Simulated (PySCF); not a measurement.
Cu(NCMe)(SH), C2H4CuNS (singlet state).
Bonds: Cu1–N2, Cu1–S8, N2–C3, C3–C4. Hydrogens: H5, H6, H7 on C4; H9 on S8.

The calculation used PySCF, TDDFT B3LYP/def2-SVPD, vertical, gas phase, core orbitals frozen in the response. Isolated species at its PBE0-D3(BJ)/def2-SVP geometry, gas phase.

| state | E (eV) | E (hartree) | f | main configurations (H = HOMO, L = LUMO) |
| --- | --- | --- | --- | --- |
| S1 | 3.26 | 0.1196 | 0.0001 | H→L (98%) |
| S2 | 3.55 | 0.1304 | 0.090 | H→L+1 (97%) |
| S3 | 3.93 | 0.1443 | 0.0080 | H→L+2 (94%) |
| S4 | 4.10 | 0.1507 | 0.014 | H-1→L (96%) |
| S5 | 4.14 | 0.1520 | 0.0089 | H-1→L+1 (95%) |
| S6 | 4.63 | 0.1701 | 0.053 | H→L+3 (92%) |
| S7 | 4.82 | 0.1773 | 0.0012 | H-1→L+2 (83%), H-2→L (12%) |
| S8 | 4.88 | 0.1795 | 0.0003 | H-3→L (62%), H-4→L+1 (19%), H-2→L+1 (18%) |
| S9 | 4.89 | 0.1796 | 0.0003 | H-4→L (73%), H-3→L+1 (25%) |
| S10 | 4.89 | 0.1799 | 0.0000 | H-2→L+1 (74%), H-3→L (15%) |
| S11 | 5.00 | 0.1838 | 0.0009 | H-3→L+1 (74%), H-4→L (24%) |
| S12 | 5.00 | 0.1839 | 0.0006 | H-4→L+1 (76%), H-3→L (23%) |
| S13 | 5.07 | 0.1863 | 0.073 | H-2→L (63%), H-6→L+1 (19%), H-1→L+2 (10%) |
| S14 | 5.16 | 0.1897 | 0.0002 | H→L+4 (95%) |

Triplets (Tamm–Dancoff): T1 3.21 eV, H→L+1 (97%); T2 3.22 eV, H→L (98%); T3 3.86 eV, H→L+2 (81%), H→L+3 (12%); T4 3.93 eV, H-1→L (94%).

The lowest singlet comes at 381 nm (314 kJ/mol) in the visible; it is dark (f under 0.0005); its leading configuration is HOMO→LUMO (98%). The strongest level in the table is S2 at 3.55 eV (349 nm, f = 0.090). S8/S9/S10 and S11/S12 lie within about 0.01 eV of each other in each set. For S1 the Löwdin share of copper is 14% in HOMO and 11% in LUMO; for S2 the Löwdin share of copper is 14% in HOMO and 9% in LUMO+1. Weighted by f, the mean energy of these states is 4.30 eV. Orbital energies (eV): HOMO-3 -7.37, HOMO-2 -7.26, HOMO-1 -6.20, HOMO -5.25, LUMO -1.23, LUMO+1 -1.16, LUMO+2 -0.77. The oscillator strengths of these states sum to 0.251; summed over the whole spectrum of an exact calculation they would give the number of electrons, 68 (Thomas–Reiche–Kuhn). S1 lies in the visible range (380 to 750 nm), at 381 nm, dark in the vertical dipole picture (f under 0.0005); light of that wavelength is violet, and its complementary colour is yellow-green; a Tamm–Dancoff triplet lies at 386 nm, without intensity as long as spin–orbit coupling is left out. Orbitals of the list HOMO-3 to LUMO+2 that lie within 0.01 eV of each other are written together with a slash and their weights summed (≥ marks a lower bound); for degenerate orbitals outside that list single weights are arbitrary. Only the lowest 15 singlets were computed, as vertical energies without vibronic structure. The highest level found (5.28 eV, f 0.0000 so far) is left out, since the window may have cut off a degenerate partner.

The run took 26 s of wall time (with the writing of density and orbital grids) on an Arm Neoverse V1 with one thread, no GPU, on a shared host, and the process peaked at 0.66 GiB of memory.
